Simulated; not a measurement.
Isolated molecules relaxed with PBE0-D4/def2-TZVP; ΔE leaves out vibrations. CBS: MP2 limit from def2 TZ/QZ plus the TZ coupled-cluster correction, frozen cores. This one scheme is used for every species. Functionals use def2-TZVPP. B3LYP here is the variant with VWN-RPA as its local correlation; programs differ in this. One conformer a species, not always the lowest.

Consider the formal exchange of groups at a B–N bond: `C=NBF` + `C[CH2][AlH2]` → `C[CH]([AlH2])BF` + `C=N`.

(1) Is it downhill or uphill in electronic energy at CCSD(T)/CBS, and by how much? (An estimate is asked.)

(2) What do these levels give: PBE-D4, B3LYP-D4, ωB97M-V, B3LYP, CCSD/def2-TZVPP, CCSD(T)/def2-TZVPP? (An estimate is asked.)

Largest T1 diagnostic among the species: 0.014.

## Answers

(1) The calculation gave: Uphill: ΔE = +47.6 kJ/mol.

(2) The calculation gave: PBE-D4 57.7, B3LYP-D4 62.0, ωB97M-V 51.8, B3LYP 66.7, CCSD/def2-TZVPP 48.7, CCSD(T)/def2-TZVPP 46.8 kJ/mol.

The D4 term adds −4.6 kJ/mol with B3LYP and −2.5 kJ/mol with PBE0; it sums over pairs of atoms, weighted by their polarisabilities, and B3LYP, whose exchange is more repulsive, gets the larger term. In def2-TZVPP, CCSD(T) changes the Hartree–Fock value by −13.8 kJ/mol (the triples alone add −1.9 kJ/mol) and MP2 changes it by −12.6 kJ/mol.

Wall times of runs on species here (5 to 12 atoms): PBE-D4/def2-TZVPP single point (4 runs), 1.2 to 1.9 s each on 2 to 4 threads; PBE0-D4/def2-TZVP vibrational analysis (3 runs), 11 to 64 s each on 2 threads. They ran on AMD EPYC 7R13 or Arm Neoverse V1 (where recorded). Some hosts were shared, and the program was a development build.
